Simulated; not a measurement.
The same path of BClH2O + H3P (9 atoms, charge 0, multiplicity 1) was run twice with different band settings. Lost on the way: P6–H9. Made: B1–P6, O2–H9.

Method: RKS revPBE-D4/6-31G*.

Relaxed end points:

```xyz
9
Properties=species:S:1:pos:R:3
B 0.056 -0.451 0.068
O -0.162 -0.803 1.367
H -1.094 -0.632 1.610
Cl 1.688 -0.695 -0.583
H -0.798 0.000 -0.652
P 0.819 3.132 1.218
H 1.952 2.283 0.978
H 0.191 2.747 -0.017
H 0.136 2.109 1.959
```

```xyz
9
Properties=species:S:1:pos:R:3
B 0.413 0.422 0.179
O -0.421 -0.296 1.541
H -1.271 0.191 1.640
Cl 1.912 -0.621 0.067
H -0.412 0.245 -0.684
P 0.783 2.260 0.840
H 1.867 2.563 -0.040
H -0.197 2.971 0.069
H 0.112 -0.047 2.335
```

Common settings: movable images 5; climbing image yes; spring 5.0 eV/Å²; optimiser quadratic models (default); force threshold 0.05 eV/Å; iteration limit 60; end points relaxed.

| run | start path |
| --- | --- |
| 1 | through a guess of the saddle point |
| 2 | straight line |

(1) What does each run give, and how far can it be trusted?

## Answers

(1) Run 1: converged after 18 iterations, highest image 1.869 eV above the first end. Neighbouring images differ by up to 1.4 eV, so the band resolves the path poorly. A vibrational analysis at the climbing image gives one clearly imaginary mode, 1139i cm⁻¹: a first-order saddle point.
Run 2: converged after 20 iterations, highest image 1.869 eV above the first end. Neighbouring images differ by up to 1.4 eV, so the band resolves the path poorly. Another band between the same ends (5 images) ends at a top of the same energy, where a vibrational analysis finds 1 clearly imaginary mode.
The orbitals stay closed-shell, which can raise the energy where a bond breaks towards radicals; this wasn't checked here.

Wall time of the runs: revPBE-D4/6-31G* relaxation (2 runs, 9 atoms), 59 to 83 s each; revPBE-D4/6-31G* vibrational analysis, 93 s; revPBE-D4/6-31G* path search (2 runs, 9 atoms), 4 to 4.8 min each. They ran on one thread of Arm Neoverse V1. Launch command: `dft run input.yaml --threads 1 --pin off --max-ram 2048MiB --backend cpu --events-out ev --progress --plain --runs-dir out`. The times give a sense of scale, and aren't a controlled comparison. The hosts were shared, so the times are rough. The program was a development build.
